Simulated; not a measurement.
Reactions of C2H8OSi2, SMILES `C=C([SiH3])[SiH2]O`.

Program: an electronic-structure code. Geometries: PBE0-D4/def2-TZVP. ΔE: electronic, gas phase. CBS: MP2 limit from def2 TZ/QZ plus the TZ coupled-cluster correction, frozen cores. This one scheme is used for every species. Functionals use def2-TZVPP. B3LYP here is the variant with VWN-RPA as its local correlation; programs differ in this. Elements past krypton have def2 core potentials. For Ga, In outer-core shells are correlated without core-valence functions, which leaves a few kJ/mol of doubt a bond. Scalar relativity is left out up to krypton. Each species was taken in one conformer, which may not be the lowest.

```csv
reaction,CCSD(T)/CBS(def2) (eV)
`C=C([SiH3])[SiH2]O` + `CS[SiH](O)O` → `O[SiH2]S[SiH](O)O` + `C=C(C)[SiH3]`,-0.96
`C=C([SiH3])[SiH2]O` + `BC[SiH3]` → `B[SiH2]O` + `C=C([SiH3])C[SiH3]`,?
`C=C([SiH3])[SiH2]O` + `SS` → `O[SiH2]SS` + `C=C[SiH3]`,-0.63
`C=C([SiH3])[SiH2]O` + `OC(F)F` → `FC(F)O[SiH3]` + `C=C[SiH2]O`,-0.78
`C=C([SiH3])[SiH2]O` + `CC(F)CF` → `C=C([SiH3])[SiH3]` + `CC(O)(F)CF`,1.26
`C=C([SiH3])[SiH2]O` + `CC#CCF` → `CC#CC[SiH3]` + `C=C(F)[SiH2]O`,-0.10
`C=C([SiH3])[SiH2]O` + `[CH3][InH][Cl]` → `[CH3][In]([SiH3])[Cl]` + `C=C[SiH2]O`,?
`C=C([SiH3])[SiH2]O` + `NC(O)(F)C=S` → `NC(O)(F)[SiH2]O` + `C=C([SiH3])C=S`,0.19
`C=C([SiH3])[SiH2]O` → `C=C[SiH2]O[SiH3]`,-1.05
`C=C([SiH3])[SiH2]O` + `[OH][GaH][F]` → `[F][GaH][O][SiH3]` + `C=C[SiH2]O`,?
```

Question: Fill in the missing values. (An estimate is asked.)

Answer: The calculation gave: `C=C([SiH3])[SiH2]O` + `BC[SiH3]` → `B[SiH2]O` + `C=C([SiH3])C[SiH3]`: +0.99 eV; `C=C([SiH3])[SiH2]O` + `[CH3][InH][Cl]` → `[CH3][In]([SiH3])[Cl]` + `C=C[SiH2]O`: -0.33 eV; `C=C([SiH3])[SiH2]O` + `[OH][GaH][F]` → `[F][GaH][O][SiH3]` + `C=C[SiH2]O`: -1.02 eV.

Largest T1 diagnostic: 0.016, for `C=C([SiH3])C=S`.

Wall-clock times of runs on species here (4 to 15 atoms): PBE0-D4/def2-TZVPP single point (27 runs), 0.65 to 8 s each on 2 to 4 threads, plus one NVIDIA H100 GPU for one of the runs; CCSD(T)/def2-TZVPP single point (27 runs), 2.1 s to 10 min each on 2 to 4 threads, plus one NVIDIA H100 GPU for 2 of the runs. They ran on various AMD EPYC, Arm Neoverse and Intel Xeon processors (where recorded). Some hosts and some GPUs were shared, and the program was a development build.
